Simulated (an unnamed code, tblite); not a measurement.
Cost and result up the ladder for GaEt2Br (C₄H₁₀BrGa) (16 atoms). Charge 0, multiplicity 1. Geometry: r2SCAN-D4/def2-SVP.

```xyz
16

Ga   -0.128   -0.058    0.101
C    -0.149   -0.772   -1.734
C    -1.121   -1.921   -1.998
H     0.892   -1.059   -1.977
H    -0.366    0.091   -2.392
H    -1.084   -2.249   -3.050
H    -0.895   -2.798   -1.370
H    -2.160   -1.634   -1.773
C     1.070    1.260    0.943
C     0.706    1.690    2.362
H     1.117    2.128    0.259
H     2.083    0.816    0.909
H     1.434    2.414    2.766
H    -0.288    2.162    2.403
H     0.673    0.831    3.051
Br   -1.785   -0.900    1.500
```

The unnamed code on 2 threads of AMD EPYC 7R13 on a shared host and a share (18 GiB) of an NVIDIA H100 80GB HBM3; xTB runs through tblite on one thread. Times are rough, summed over both states, and most runs start from the orbitals of an earlier one. PBE0-D4/def2-TZVP serves as the yardstick here, not as an exact answer. The other state is a doublet.

The xTB rows come from tblite.

Raw xTB energies of ions are shifted by several eV.

```
                          level  functions  wall time  vertical IE (eV)  difference from PBE0-D4/def2-TZVP (eV)
                       GFN2-xTB         44          -             13.14                                    4.07
                       GFN1-xTB         54          -             13.24                                    4.17
               PBE-D4/def2-TZVP        280       29 s              8.69                                   -0.38
PBE0-D4/def2-TZVP (with forces)        280       33 s              9.07                                    0.00
               B97M-V/def2-TZVP        280       34 s              8.92                                   -0.15
```
